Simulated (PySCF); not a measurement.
Choosing a molecule for a target property.

All species are isolated and taken at one optimised geometry, non-relativistic unless stated; the electronic structure was computed with PySCF and density fitting.

The conformers computed, where there is a choice (atom-mapped SMILES and torsion angles):
- `[CH3:1][CH2:2][c:3]1[cH:4][cH:5][n:6][n:7]1[CH:8]1[CH2:9][CH2:10]1`: C1–C2–C3–C4 -94°, N6–N7–C8–C9 13°
- `[CH3:1][S:2][c:3]1[p:4][c:5]([CH3:6])[c:7]([CH3:8])[s:9]1`: C1–S2–C3–P4 0°
- `[CH3:1][c:2]1[cH:3][n:4][n:5]([CH:6]2[CH2:7][CH2:8]2)[c:9]1[CH3:10]`: N4–N5–C6–C7 78°
- `[O:1]=[C:2]([Cl:3])[CH:4]1[CH2:5][CH2:6]1`: O1–C2–C4–C5 145°
- `[CH3:1][SiH2:2][CH2:3][O:4][C@@H:5]([SiH3:6])[CH2:7][SiH3:8]`: C1–Si2–C3–O4 54°, Si2–C3–O4–C5 175°, C3–O4–C5–Si6 82°, O4–C5–C7–Si8 30°

(1) Wanted: HOMO–LUMO gap below 7.2 eV (PBE0/pcSseg-1) and HOMO energy above -6 eV (PBE0/pcSseg-1), at GFN2-xTB geometries. Which candidate meets both?
A. `CSc1pc(C)c(C)s1`
B. `Cc1cnn(C2CC2)c1C`
C. `C[SiH2]CO[C@@H]([SiH3])C[SiH3]`
D. `CCc1ccnn1C1CC1`
E. `O=C(Cl)C1CC1`

## Answers

(1) A. Computed values:
| species | HOMO–LUMO gap | HOMO energy |
| --- | --- | --- |
| CSc1pc(C)c(C)s1 | 4.70 eV | -5.81 eV |
| Cc1cnn(C2CC2)c1C | 7.08 eV | -6.38 eV |
| CCc1ccnn1C1CC1 | 7.27 eV | -6.71 eV |
| O=C(Cl)C1CC1 | 7.43 eV | -8.38 eV |
| C[SiH2]CO[C@@H]([SiH3])C[SiH3] | 7.90 eV | -7.29 eV |

Time and hardware: 5 timed runs behind this (PBE0/pcSseg-1 NMR shielding; inputs of 11 to 24 atoms) took 12 s to 3.8 min of wall time each (median 1.7 min), on one thread of Arm Neoverse N1 (where recorded). Some hosts were shared with other jobs, which can slow a run.
